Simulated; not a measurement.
A set of 12 reactions (substitution), with CCSD(T)/CBS values in kJ/mol:

| reaction | ΔE |
| --- | --- |
| `CCCCF` + `CCO` → `CCCOCC` + `CF` | 47.3 |
| `CB(C)CN` + `[OH][Hf]([F])([SH])[Cl]` → `C[S][Hf]([OH])([F])[Cl]` + `CBCN` | 74.0 |
| `COCCC#N` + HBr → `N#CCBr` + `COC` | 43.2 |
| `B/C=C/C` + `O[SiH2][GeH3]` → `CO[SiH2][GeH3]` + `BC=C` | 73.1 |
| `O=C(O)CS` + `[NH2][AlH2]` → `[AlH2][NH]CS` + `O=CO` | 52.4 |
| `C[SiH](F)CF` + `[OH][Zr]([OH])([OH])[SH]` → `C[O][Zr]([OH])([OH])[SH]` + `FC[SiH2]F` | 100.2 |
| `CN[SiH](Cl)OC` + `[NH]1[AlH][SiH2]1` → `C[N]1[AlH][SiH2]1` + `CO[SiH](N)Cl` | -4.7 |
| `CCCCF` + H–F → `FCCCF` + CH₄ | 35.1 |
| `CC(C)(C)C#N` + `CCCCO` → `CCCCOC(C)(C)C` + `C#N` | 51.0 |
| `C[CH](C)[InH2]` + `C[CH](C)[Ga]([OH])[SH]` → `CC(C)[O][Ga]([SH])[CH](C)C` + `[InH3]` | 41.2 |
| `OCB(F)S` + CH₃NH₂ → `CNCO` + `FBS` | 29.3 |
| `CC[SeH]` + `FC1N[SiH2]1` → `CN1[SiH2]C1F` + `C[SeH]` | 27.0 |

Computed with an electronic-structure code on PBE0-D4/def2-TZVP structures; ΔE is electronic, products minus reactants. CBS: MP2 limit from def2 TZ/QZ plus the TZ coupled-cluster correction, frozen cores. This one scheme is used for every species. Functionals use def2-TZVPP. B3LYP here is the variant with VWN-RPA as its local correlation; programs differ in this. def2 core potentials past Kr. For Br, Ga, Ge, Hf, In, Se, Zr outer-core shells are correlated without core-valence functions, which leaves a few kJ/mol of doubt a bond. Scalar relativity is left out up to krypton. One conformer a species, not always the lowest.

Question: Give the mean, mean absolute and largest difference (level minus CCSD(T)/CBS, kJ/mol) for: PBE-D4, B3LYP-D4, ωB97X-V, PBE, PBE0, B3LYP, HF/def2-TZVPP, CCSD/def2-TZVPP, CCSD(T)/def2-TZVPP, HF/def2-QZVPP, SCS-MP2/def2-QZVPP, HF/CBS(def2), MP2/CBS(def2), CCSD/CBS(def2). (Best estimate.)

Answer: the program gave:
```
             level  mean  mean absolute  largest
            PBE-D4  -3.7            5.0    -11.8
          B3LYP-D4  -6.2            6.3    -16.8
           ωB97X-V  -4.2            4.5    -18.5
               PBE  -3.1            5.7    -15.6
              PBE0  -1.0            4.4     13.9
             B3LYP  -5.5            7.1    -22.6
     HF/def2-TZVPP  -6.9           10.0    -26.5
   CCSD/def2-TZVPP  -2.3            3.1    -11.2
CCSD(T)/def2-TZVPP  -2.7            3.1    -10.5
     HF/def2-QZVPP  -6.9           10.1    -25.9
SCS-MP2/def2-QZVPP  -1.3            2.4      5.5
      HF/CBS(def2)  -6.9           10.1    -25.9
     MP2/CBS(def2)   3.3            4.2     12.0
    CCSD/CBS(def2)   0.4            0.8      2.3
```

The largest T1 diagnostic in the set is 0.017, for `[OH][Zr]([OH])([OH])[SH]` (customary mark 0.02).

CCSD(T)/CBS is a level of theory with its own doubt, and the functionals carry their triple-zeta basis error, so these figures describe this set and don't rank the functionals.

Wall times of runs on species here (2 to 27 atoms): PBE-D4/def2-TZVPP single point (47 runs), 0.2 to 10 s each on 2 to 4 threads, plus one NVIDIA H100 GPU for 7 of the runs; wB97X-V/def2-TZVPP single point (47 runs), 0.4 to 25 s each on 2 to 4 threads, plus one NVIDIA H100 GPU for 7 of the runs; MP2/def2-QZVPP single point (38 runs), 3.3 to 45 s each on 2 to 4 threads, plus one NVIDIA H100 GPU for 9 of the runs; PBE0-D4/def2-TZVP vibrational analysis (38 runs), 1.2 s to 10 min each on 2 to 4 threads, plus one NVIDIA H100 GPU for 2 of the runs. They ran on various AMD EPYC, Arm Neoverse and Intel Xeon processors (where recorded). Some hosts and some GPUs were shared, so the times are rough. The program was a development build.
